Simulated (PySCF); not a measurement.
C4H3NO. Atoms are numbered in the order given.

```xyz
9

N      0.0319    -2.6631     0.0000
C     -0.0180    -1.5035     0.0000
C     -0.0997    -0.0821     0.0000
C     -1.0578     0.8690     0.0000
C      0.0745     1.8659     0.0000
O      1.0141     0.7363     0.0000
H     -2.1427     0.9010     0.0000
H      0.2063     2.4771     0.9066
H      0.2063     2.4771    -0.9066
```
Charge 0, spin multiplicity 1.

Coordinates come from a B3LYP-D3(BJ)/def2-SVP optimisation. The structure was generated by enumeration, and PubChem lists no compound with its InChIKey, so it may never have been made.

Method: PBE/def2-TZVP (PySCF).

Gas-phase values at a fixed geometry.

The total energy comes out as -283.88876 hartree, the point group comes out as Cs and the highest occupied level is -6.28 eV. The lowest empty level is -2.53 eV and the orbital gap is 3.75 eV. The dipole moment is 4.53 D and the quadrupole, principal values (traceless, Buckingham form, about the centre of nuclear charge) comes out as -4.45, 1.95, 2.50 D·Å. The mean static polarisability comes out as 54.9 bohr³ (8.13 Å³). The polarisability, principal values is 35.0, 45.6, 84.0 bohr³.
